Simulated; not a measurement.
Calculated with an electronic-structure code (gas phase, PBE0-D4/def2-TZVP geometries, no zero-point term in ΔE). CCSD(T)/CBS is the MP2 limit (def2-TZVPP, def2-QZVPP) plus CCSD(T) − MP2 in def2-TZVPP, frozen cores. This one scheme is used for every species. Functionals use def2-TZVPP. B3LYP here is the variant with VWN-RPA as its local correlation; programs differ in this. HSE06 is defined as in plane-wave codes. One conformer a species, not always the lowest.

Reaction (hydrogenolysis of a C–N bond): `NC1=C[SiH2]O1` + H₂ → `C1=C[SiH2]O1` + NH₃

Problem. Is it downhill or uphill in electronic energy at CCSD(T)/CBS, and by how much? (Estimate.)

Solution. The calculation gave: Downhill: ΔE = -29.3 kJ/mol.

Problem. What do these levels give: B3LYP-D4, B2PLYP, PBE0, HSE06, CCSD/def2-SVP, HF/def2-QZVPP? (Estimate.)

Solution. The calculation gave: B3LYP-D4 -18.4, B2PLYP -25.5, PBE0 -18.5, HSE06 -18.4, CCSD/def2-SVP -18.8, HF/def2-QZVPP -33.0 kJ/mol.

Largest T1 diagnostic among the species: 0.014.

In def2-TZVPP, CCSD(T) changes the Hartree–Fock value by +3.7 kJ/mol (the triples alone add +2.8 kJ/mol) and MP2 changes it by +10.6 kJ/mol. Leaving LDA and LC-ωPBE aside and taking each functional with its dispersion term where it has one, the values, not all of them listed here, spread over 15.9 kJ/mol, from B2PLYP to revPBE-D4. LDA lies +18.1 kJ/mol from PBE without D4. The D4 term adds +7.7 kJ/mol with B3LYP and +4.2 kJ/mol with PBE0; it sums over pairs of atoms, weighted by their polarisabilities, and B3LYP, whose exchange is more repulsive, gets the larger term.

Wall-clock times of runs on species here (2 to 10 atoms): revPBE-D4/def2-TZVPP single point (4 runs), 0.1 to 2.1 s each; PBE-D4/def2-TZVPP single point (4 runs), 0.1 to 2.6 s each; PBE0-D4/def2-TZVP relaxation (4 runs), 0.15 to 25 s each; PBE0-D4/def2-TZVP vibrational analysis (4 runs), 0.15 s to 2.3 min each. They ran on 2 to 4 threads of various AMD EPYC and Arm Neoverse processors (where recorded). Some hosts were shared with other jobs. The program was a development build.
